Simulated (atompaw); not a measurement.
## Pseudopotential generation for Os: PAW (atompaw), PBE, scalar-relativistic.

atompaw 4.2.0.5 was run on this input:

```
Os 76
GGA-PBE scalarrelativistic loggrid 2001 logderivrange -9 5 351
6 6 5 4 0 0
6 1 0
5 2 6
0 0 0
c
c
c
c
v
v
c
c
c
v
v
c
c
v
c
2
2.05 1.90 1.85 1.50
n
n
y
4.15
n
custom polynom2 7 10 vanderbiltortho sinc
bessel
1.80
1.80
2.05
1.85
2.05
2.05
PWSCFOUT
UPFDX 0.0125d0 UPFXMIN -7.d0 UPFZMESH 76.d0
END
```

Command:

```bash
atompaw < Os.input > Os.log
```

Output (summary file):

```
Completed calculations for Os (AE)

 Exchange-correlation type: GGA, Perdew-Burke-Ernzerhof

 Radial integration grid is logarithmic
 r0 =   9.0108695E-05 h =   6.8482608E-03   n =      2001 rmax =   8.0000000E+01

 Scalar relativistic calculation

 AEatom converged in  34 iterations
   nz     =  76.00
   delta  =       9.161056214121E-17

 All Electron Orbital energies:
  n  l      occupancy      energy
  1  0      2.0000000E+00 -5.4301470E+03
  2  0      2.0000000E+00 -9.4569877E+02
  3  0      2.0000000E+00 -2.2007853E+02
  4  0      2.0000000E+00 -4.6444996E+01
  5  0      2.0000000E+00 -6.7289619E+00
  6  0      2.0000000E+00 -4.5178831E-01
  2  1      6.0000000E+00 -8.2335985E+02
  3  1      6.0000000E+00 -1.8416369E+02
  4  1      6.0000000E+00 -3.4667837E+01
  5  1      6.0000000E+00 -3.7366572E+00
  6  1      0.0000000E+00 -9.3280627E-02
  3  2      1.0000000E+01 -1.4407725E+02
  4  2      1.0000000E+01 -2.0054901E+01
  5  2      6.0000000E+00 -4.5974895E-01
  4  3      1.4000000E+01 -3.8203624E+00

 Total energy
   Total                    :   -34507.70723428601195

 ---
 Completed calculations for Os (SC)

 Exchange-correlation type: GGA, Perdew-Burke-Ernzerhof

 Radial integration grid is logarithmic
 r0 =   9.0108695E-05 h =   6.8482608E-03   n =      2001 rmax =   8.0000000E+01

 Scalar relativistic calculation

 SCatom converged in   1 iterations
   nz     =  76.00
   delta  =       4.498495886574E-17

 Valence Electron Orbital energies:
  n  l      occupancy      energy
   5  0      2.0000000E+00 -6.7289619E+00
   6  0      2.0000000E+00 -4.5178831E-01
   5  1      6.0000000E+00 -3.7366572E+00
   6  1      0.0000000E+00 -9.3280627E-02
   5  2      6.0000000E+00 -4.5974895E-01

 Total energy
   Total                    :   -34507.70723429057398
   Valence                  :     -832.62535761047343

 PAW parameters:
       lmax =            2
         rc =    2.0506653025306285
        irc =         1466
   rc_shape =    1.9018554669875338
    rc_vloc =    1.8504625078823373
    rc_core =    1.5067826481470283
   Vloc: truncated form - Vps(r)=A.sin(qr)/r for r<rc
   Projector type: improved polynomial pseudization + Vanderbilt ortho.
   Sinc^2 compensation charge shape zeroed at   1.9019E+00

 Number of basis functions     6
 No.   n  nodes  l      Energy         Cp coeff         Occ
  1    5    4    0   -0.6728962E+01  0.1245946E+01  0.2000000E+01
  2    6    5    0   -0.4517883E+00  0.7093589E+02  0.2000000E+01
  3    5    3    1   -0.3736657E+01 -0.9338760E+01  0.6000000E+01
  4    6    4    1   -0.9328063E-01 -0.4921064E+03  0.0000000E+00
  5    5    2    2   -0.4597490E+00  0.1469394E+01  0.6000000E+01
  6  999    3    2    0.4150000E+01  0.5162279E+01  0.0000000E+00

 Eigenvalues of overlap operator (in the basis of projectors):
    1        6.17245601E-01
    2        2.07609392E+00
    3        2.24702756E+00
    4        1.05804408E+01
    5        1.66499158E+01
    6        3.64101027E+02

 Orbital leakage outside PAW augmentation regions
   orb  is_core?  %out_of_sphere
   1 0    T           0.00
   2 0    T           0.00
   3 0    T           0.00
   4 0    T           0.00
   5 0    F           0.67
   6 0    F          81.97
   2 1    T          -0.00
   3 1    T           0.00
   4 1    T           0.00
   5 1    F           3.15
   6 1    F          96.26
   3 2    T           0.00
   4 2    T           0.00
   5 2    F          30.87
   4 3    T           0.07

 Summary of PAW energies
   Total valence energy     :   -832.62497519687849
   Smooth energy            :     65.90096268595366
   One center               :   -898.52593788283218
   Smooth kinetic           :     38.79764172719399
   Vloc energy              :     22.55289470592416
   Smooth exch-corr         :    -16.50152618983855
   One-center xc            :   -659.80724111839231
```

The run took about 13 s on one core of a shared server CPU.
